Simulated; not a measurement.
**Nudged elastic band run: ClFGeH4**

Input file:

```yaml
crystal:
  periodic: [false, false, false]
  atoms:
    - { symbol: Ge, position_ang: [0.353776, 0.0, -0.278285] }
    - { symbol: F, position_ang: [-0.068938, 0.0, 1.414952] }
    - { symbol: H, position_ang: [1.877812, 0.0, -0.322214] }
    - { symbol: H, position_ang: [-0.253885, 1.269534, -0.862131] }
    - { symbol: H, position_ang: [-0.253885, -1.269534, -0.862131] }
    - { symbol: Cl, position_ang: [-3.258077, 0.0, 1.993171] }
    - { symbol: H, position_ang: [-1.986204, 0.0, 2.107637] }
basis:
  gaussian: { orbitals: def2-SVP }
hamiltonian:
  xc: hf
neb:
  order_check: false
  images: 7
  f_tol: 0.05
  max_iterations: 60
  spring: 50.0
  final_atoms:
    - { symbol: Ge, position_ang: [-0.31927524, -3.48e-06, -0.63872387] }
    - { symbol: F, position_ang: [-0.24325701, 1.165e-05, 3.20852495] }
    - { symbol: H, position_ang: [0.84137859, -7.53e-06, 0.34348651] }
    - { symbol: H, position_ang: [-0.36898539, 1.26316813, -1.489153] }
    - { symbol: H, position_ang: [-0.3689852, -1.26316687, -1.48916556] }
    - { symbol: Cl, position_ang: [-2.15055941, -9.81e-06, 0.57270226] }
    - { symbol: H, position_ang: [-0.97971733, 7.92e-06, 2.68332771] }
  initial_path:
    images:
      - { positions_ang: [[0.353776, 0.0, -0.278285], [-0.068938, 0.0, 1.414952], [1.877812, 0.0, -0.322214], [-0.253885, 1.269534, -0.862131], [-0.253885, -1.269534, -0.862131], [-3.258077, 0.0, 1.993171], [-1.986204, 0.0, 2.107637]] }
      - { positions_ang: [[0.26951106, 0.0, -0.20383173], [-0.06653524, 0.0, 1.57323982], [1.78251578, 0.0, -0.35205013], [-0.36377242, 1.2683505, -0.77751205], [-0.36377242, -1.2683505, -0.77751205], [-3.04425045, 0.0, 1.67587555], [-1.80309729, 0.0, 2.05278958]] }
      - { positions_ang: [[0.18524612, 0.0, -0.12937846], [-0.06413249, 0.0, 1.73152765], [1.68721955, 0.0, -0.38188625], [-0.47365985, 1.267167, -0.69289311], [-0.47365985, -1.267167, -0.69289311], [-2.83042391, 0.0, 1.35858011], [-1.61999058, 0.0, 1.99794217]] }
      - { positions_ang: [[0.10098118, 0.0, -0.05492519], [-0.06172973, 0.0, 1.88981547], [1.59192333, 0.0, -0.41172238], [-0.58354727, 1.2659835, -0.60827416], [-0.58354727, -1.2659835, -0.60827416], [-2.61659736, 0.0, 1.04128466], [-1.43688387, 0.0, 1.94309475]] }
      - { positions_ang: [[0.01671624, 0.0, 0.01952808], [-0.05932698, 0.0, 2.0481033], [1.49662711, 0.0, -0.4415585], [-0.6934347, 1.2648, -0.52365521], [-0.6934347, -1.2648, -0.52365521], [-2.40277082, 0.0, 0.72398922], [-1.25377716, 0.0, 1.88824734]] }
      - { positions_ang: [[-0.06728163, -8.7e-07, -0.14503491], [-0.10530949, 2.91e-06, 2.33820871], [1.33281498, -1.88e-06, -0.24529725], [-0.61232237, 1.26439203, -0.76502966], [-0.61232232, -1.26439172, -0.7650328], [-2.33971797, -2.45e-06, 0.68616748], [-1.1852622, 1.98e-06, 2.08701743]] }
      - { positions_ang: [[-0.1512795, -1.74e-06, -0.3095979], [-0.15129199, 5.82e-06, 2.62831412], [1.16900285, -3.76e-06, -0.049036], [-0.53121004, 1.26398406, -1.00640411], [-0.53120995, -1.26398344, -1.00641039], [-2.27666512, -4.91e-06, 0.64834574], [-1.11674725, 3.96e-06, 2.28578753]] }
      - { positions_ang: [[-0.23527737, -2.61e-06, -0.47416089], [-0.1972745, 8.73e-06, 2.91841954], [1.00519072, -5.64e-06, 0.14722526], [-0.45009772, 1.26357609, -1.24777856], [-0.45009757, -1.26357516, -1.24778797], [-2.21361226, -7.36e-06, 0.610524], [-1.04823229, 5.94e-06, 2.48455762]] }
      - { positions_ang: [[-0.31927524, -3.48e-06, -0.63872387], [-0.24325701, 1.165e-05, 3.20852495], [0.84137859, -7.53e-06, 0.34348651], [-0.36898539, 1.26316813, -1.489153], [-0.3689852, -1.26316687, -1.48916556], [-2.15055941, -9.81e-06, 0.57270226], [-0.97971733, 7.92e-06, 2.68332771]] }
```

Launched with:

```bash
$ dft run input.yaml --threads 1 --pin off --max-ram 2048MiB --backend cpu --events-out ev --progress --plain --runs-dir out
```

Output, in part (warnings, iteration lines, the closing report on the highest movable image, with atoms numbered from 0):

```
NEB end point (image 0): max|allowed force component| = 5.305e-3 eV/Å (the criterion of neb.relax_end_points is 1.000e-2)
NEB end point (image 8): max|allowed force component| = 1.496e-2 eV/Å (the criterion of neb.relax_end_points is 1.000e-2)
NEB iter   1: max|band force component| = 5.655e0 eV/Å  barrier→ = 2.7065 eV  barrier← = 2.7898 eV  Δτ_max = 0.1996 Å  (303 SCF iters)
NEB iter   2: max|band force component| = 3.601e0 eV/Å  barrier→ = 2.1296 eV  barrier← = 2.2128 eV  Δτ_max = 0.2000 Å  (225 SCF iters)
NEB iter   3: max|band force component| = 4.991e0 eV/Å  barrier→ = 1.6500 eV  barrier← = 1.7332 eV  Δτ_max = 0.0995 Å  (221 SCF iters)
NEB iter   4: max|band force component| = 1.280e0 eV/Å  barrier→ = 1.5691 eV  barrier← = 1.6523 eV  Δτ_max = 0.0339 Å  (224 SCF iters)
NEB iter   5: max|band force component| = 3.278e-1 eV/Å  barrier→ = 1.5479 eV  barrier← = 1.6311 eV  CI = image 4  Δτ_max = 0.0266 Å  (233 SCF iters)
NEB iter   6: max|band force component| = 1.646e-1 eV/Å  barrier→ = 1.5461 eV  barrier← = 1.6293 eV  CI = image 4  Δτ_max = 0.0221 Å  (209 SCF iters)
NEB iter   7: max|band force component| = 1.448e-1 eV/Å  barrier→ = 1.5427 eV  barrier← = 1.6260 eV  CI = image 4  Δτ_max = 0.0177 Å  (197 SCF iters)
NEB iter   8: max|band force component| = 4.782e-2 eV/Å  barrier→ = 1.5417 eV  barrier← = 1.6249 eV  CI = image 4  Δτ_max = 0.0000 Å  (424 SCF iters)
Total energy: -71732.42071784 eV, -2636.1178393994 hartree
Atom 0 at    -0.119686    -0.000000    -0.170259 Å, force    -0.021327     0.000000    -0.003947 eV/Å
Atom 1 at    -0.089979     0.000002     1.881999 Å, force     0.048002    -0.000000    -0.017176 eV/Å
Atom 2 at     1.404199    -0.000001    -0.025657 Å, force     0.005876     0.000000     0.013502 eV/Å
Atom 3 at    -0.578500     1.319172    -0.750193 Å, force    -0.002569     0.000783     0.016274 eV/Å
Atom 4 at    -0.578501    -1.319170    -0.750196 Å, force    -0.002569    -0.000783     0.016274 eV/Å
Atom 5 at    -2.551797    -0.000003     1.022332 Å, force    -0.001167    -0.000000    -0.010491 eV/Å
Atom 6 at    -1.075137     0.000001     1.982974 Å, force    -0.026246     0.000000    -0.014437 eV/Å
Dipole moment:     0.753782    -0.000000    -0.383131 e Å
```

It converged. Another band between the same ends (7 images) ends at a top of the same energy, where a vibrational analysis finds 1 clearly imaginary mode. The orbitals stay closed-shell, which can raise the energy where a bond breaks towards radicals; this wasn't checked here.

Final band (atoms are numbered from 1 in the order of the input):

```
image  path coordinate (Å)  energy (eV)  Ge1–F2 (Å)  Cl6–H7 (Å)  Ge1–Cl6 (Å)
    0                 0.00         0.00        1.75        1.28         4.27
    1                 0.53         0.01        1.75        1.28         3.87
    2                 1.06         0.11        1.75        1.28         3.39
    3                 1.60         0.75        1.82        1.35         2.95
    4                 2.13         1.54        2.05        1.76         2.71
    5                 2.68         1.11        2.43        1.94         2.40
    6                 3.23         0.39        2.87        2.07         2.25
    7                 3.78        -0.01        3.33        2.24         2.21
    8                 4.33        -0.08        3.85        2.41         2.20
```

The run took 100 s on 1 thread of Arm Neoverse V1, on a shared host, peak memory 0.17 GiB.
